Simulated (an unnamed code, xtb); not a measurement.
Pulling on the Te1–H2 bond in CH4Te (SMILES C[TeH]) (multiplicity 1 held, fragments rigid). Energies count from the point at 1.663 Å.
Geometry at that point (charge 0, multiplicity 1):
```xyz
6

Te     0.01201     0.23528     0.23178
H     -0.34300     1.36480    -0.93638
C     -0.03052    -1.41898    -1.16613
H      0.73152    -1.27550    -1.92532
H     -1.01819    -1.49803    -1.60875
H      0.18817    -2.31182    -0.58509
```

```tsv
level	energy at R = 5.322 Å (kJ/mol)	cost
GFN2-xTB	374.1	-
R-HF/def2-TZVPP	667.4	-
U-HF/def2-TZVPP	206.7	-
U-PBE/def2-TZVPP	301.2	-
R-r2SCAN/def2-TZVPP	466.0	×2
U-r2SCAN/def2-TZVPP	300.7	-
R-B3LYP/def2-TZVPP	474.0	×1
R-wB97X-V/def2-TZVPP	620.9	×2
U-SCS-MP2/def2-TZVPP	298.1	-
U-CCSD/def2-TZVPP	297.4	-
R-CCSD(T)/def2-TZVPP	254.5	×6
U-CCSD(T)/def2-TZVPP	300.8	-
FIC-NEVPT4(SD) on CASSCF(2,2)/def2-TZVPP	298.2	-
FIC-MRCISD+Q on CASSCF(2,2)/def2-TZVPP	300.6	-
```

The rows run from 206.7 (U-HF/def2-TZVPP) to 667.4 kJ/mol (R-HF/def2-TZVPP). The 3 R-functionals in def2-TZVPP without D3 or D4 span 154.9, from R-r2SCAN to R-wB97X-V. R-CCSD(T), at 254.5 kJ/mol, falls well below U-CCSD(T) (300.8) and FIC-MRCISD+Q (300.6): this is a failure of coupled cluster on a closed-shell reference at so long a bond, not the bond's true energy.

R- and RO- levels are restricted; in cc, def2 and unpolarised 6-31G sets they are followed outwards from rest. Unrestricted levels (U-) break spin symmetry where that is lower. Active spaces are followed from a long bond inwards. Curves can end on different states.

Cores are frozen in the correlated methods. Filled d and f shells under p-block atoms count as core.

Doubts at one or more of the structures used: a restricted determinant that unrestricted orbitals would lower (R-HF/def2-TZVPP, R-r2SCAN/def2-TZVPP, R-B3LYP/def2-TZVPP, R-wB97X-V/def2-TZVPP, R-CCSD(T)/def2-TZVPP); a spin-contaminated determinant (U-HF/def2-TZVPP, U-PBE/def2-TZVPP, U-r2SCAN/def2-TZVPP, U-SCS-MP2/def2-TZVPP, U-CCSD/def2-TZVPP, U-CCSD(T)/def2-TZVPP); other coupled-cluster roots lie near (R-CCSD(T)/def2-TZVPP); T1 above 0.05 (R-CCSD(T)/def2-TZVPP).

Programs: unnamed code (Gaussian orbitals); xtb for the GFN methods. Values without a source in brackets are computed. In def2 rows elements past Kr take small-core potentials, without spin–orbit coupling. The GFN methods have no spin term and hold the electronic entropy of 300 K.

Costs are rough ratios of core time to R-PBE/def2-TZVPP (about 2.8 s over the structures, on one shared machine); a dash marks a level with no comparable run of its own.

The unnamed code is an electronic-structure program.
